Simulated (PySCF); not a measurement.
H₈NSi₂ (SMILES [SiH3][NH2+][SiH3]), charge +1, singlet, geometry from GFN2-xTB; PBE/6-31G, TDA (PySCF).

Starting point, a job that works:

Input for PySCF:
```python
from pyscf import gto, scf, dft, tdscf

mol = gto.Mole()
mol.atom = '''
    Si    1.54600793    0.58315115   -0.00244851
    N     0.16715529   -0.70340278   -0.13194739
    Si   -1.63974379   -0.18870319    0.07644079
    H     2.73344181   -0.23216608   -0.22135926
    H     1.19062998    1.49389212   -1.07974158
    H     1.35210232    1.07602060    1.35246230
    H     0.36178478   -1.43715591    0.54863549
    H     0.25653425   -1.16477986   -1.03671804
    H    -1.79113420    0.77146055   -1.00590366
    H    -1.62966186    0.35358903    1.42630022
    H    -2.33148210   -1.45931241   -0.09593572
'''
mol.basis = '6-31g'
mol.charge = 1
mol.verbose = 4
mol.build()

mf = dft.RKS(mol)
mf.xc = 'pbe'
mf.kernel()
td = mf.TDA()
td.nstates = 5
td.kernel()
td.analyze()
```

It converges to -637.81175 Eh.

Edit:
```diff
 mf.kernel()
-td = mf.TDA()
+td = mf.TDDFT_TDA()
 td.nstates = 5
```

What does the program do after this edit?

The class name is misspelt. The run stops with an error: `AttributeError: 'RKS' object has no attribute 'TDDFT_TDA'`.

Edit:
```diff
 td.nstates = 5
+td.max_cycle = 1
 td.kernel()
```

What does the program do after this edit?

td.max_cycle is too small. The run doesn't converge: `TD-SCF states [0, 1, 2, 3, 4] not converged.`.

Edit:
```diff
 td.nstates = 5
+td.analyze()
 td.kernel()
-td.analyze()
```

Predict the outcome of the edited job.

td.analyze() was called ahead of td.kernel(). The run stops with an error: `TypeError: unsupported operand type(s) for *: 'NoneType' and 'float'`.
